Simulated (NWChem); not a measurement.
```csv
,SMILES,formula,geometry optimised at
A,[OH][Cd][SH],CdH2SO,PBE0/def2-SVP
B,C=C(C)Cl,C3H5Cl,PBE0/def2-SVP
C,O[Te]I,HTeOI,PBE0/def2-SVP
D,[AuH]<-[PH3],AuPH4,PBE0/def2-SVP
```

Q: Rank by lowest singlet excitation energy, lowest first, as NWChem gives it at B3LYP/def2-SVPD, TDA; def2 core potentials past Kr. Flexible species stand in one conformer each, which need not be the lowest.

A: C (2.16 eV), A (4.30 eV), D (5.17 eV), B (6.41 eV)
